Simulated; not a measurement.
Consider the cleavage of the Si–Si bond: `C=C(S)[SiH2][SiH3]` + `NC(N)O` → `NC(O)N[SiH3]` + `C=C([SiH3])S`.

Program: an electronic-structure code. Geometries: PBE0-D4/def2-TZVP. ΔE: electronic, gas phase. CBS: MP2 limit from def2 TZ/QZ plus the TZ coupled-cluster correction, frozen cores. Each species was taken in one conformer, which may not be the lowest.

| species | CCSD(T)/CBS(def2) energy (Eh) |
| --- | --- |
| `C=C(S)[SiH2][SiH3]` | -1056.81769 |
| `NC(N)O` | -226.23774 |
| `NC(O)N[SiH3]` | -516.53526 |
| `C=C([SiH3])S` | -766.53644 |

(1) Work out ΔE.

Largest T1 diagnostic among the species: 0.013.

Answers

(1) ΔE = (-516.53526) + (-766.53644) − (-1056.81769) − (-226.23774) = -0.01627 Eh = -42.7 kJ/mol.

From PBE to PBE0 (25 % exact exchange), in def2-TZVPP and without D4, ΔE moves by −5.3 kJ/mol. In def2-TZVPP, CCSD(T) changes the Hartree–Fock value by +16.2 kJ/mol (the triples alone add +2.2 kJ/mol) and MP2 changes it by +10.4 kJ/mol.

Wall-clock times of runs on species here: CCSD(T)/def2-TZVPP single point (4 runs), 63 s to 4.7 min each. They ran on 2 to 4 threads of various AMD EPYC and Arm Neoverse processors. Shared hosts; development build.
